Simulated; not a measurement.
Species: F3+. Configuration: [He] 2s2 2p1.5 3p0.5 (fractional occupations, a model configuration). Calculated with a radial shooting solver on a logarithmic mesh with Libxc functionals: scalar-relativistic Kohn-Sham, LDA (Slater exchange, Perdew-Zunger correlation), spin-polarised, spherical densities, finite nucleus; open shells are filled with parallel spins first; Fermi nuclear charge, rms radius 2.8976 fm.

Local quantities along the radius. ELF = 1/(1 + alpha^2) is the electron localisation function; alpha = (tau - tau_W)/tau_unif compares the Pauli kinetic energy density with that of the uniform gas (summed over spins). tau is taken from the large components.

```
   r/bohr * ELF (the largest magnitude, 1, reaches the edge; | marks zero)
  0.01116 |                                                      *
  0.01259 |                                                      *
  0.01408 |                                                      *
  0.01587 |                                                      *
   0.0179 |                                                      *
  0.02002 |                                                      *
  0.02257 |                                                      *
  0.02525 |                                                      *
  0.02846 |                                                      *
  0.03184 |                                                      *
   0.0359 |                                                      *
  0.04015 |                                                      *
  0.04527 |                                                      *
  0.05104 |                                                      *
  0.05709 |                                                      *
  0.06437 |                                                      *
    0.072 |                                                      *
  0.08118 |                                                      *
   0.0908 |                                                      *
   0.1024 |                                                      *
   0.1145 |                                                      *
   0.1291 |                                                      *
   0.1456 |                                                      *
   0.1628 |                                                     *
   0.1836 |                                                   *
   0.2053 |                                              *
   0.2315 |                                  *
    0.259 |                    *
    0.292 |         *
   0.3266 |     *
   0.3682 |     *
   0.4151 |        *
   0.4643 |                *
   0.5236 |                             *
   0.5856 |                                       *
   0.6603 |                                             *
   0.7385 |                                               *
   0.8327 |                                                *
   0.9314 |                                                *
     1.05 |                                             *
    1.184 |                                    *
    1.324 |                     *
    1.493 |       *
     1.67 |  *
    1.883 | *
    2.106 |  *
    2.375 |      *
    2.656 |         *
    2.995 |          *
    3.377 |        *
    3.777 |     *
    4.258 |  *
    4.763 |*
     5.37 *
    6.007 *
    6.773 *
```

On this mesh the ELF has minima near r = 0.37, 1.9 bohr, which separate the shells, and maxima near 0.83 (0.89), 3.0 (0.20).

Self-consistent cycle (total energy in hartree, residual of the potential): 1: -93.717491, 2e+00; 2: -93.839194, 1e+00; 3: -93.926314, 3e-02; 4: -93.926428, 2e-02; 5: -93.926435, 1e-03; 6: -93.926436, 3e-05; 7: -93.926436, 2e-05; 8: -93.926436, 3e-07; 9: -93.926436, 1e-07; 10: -93.926436, 7e-08; 11: -93.926436, 2e-08; 12: -93.926436, 4e-10.

The run behind this needed 0.07 s on one thread (processor not recorded).
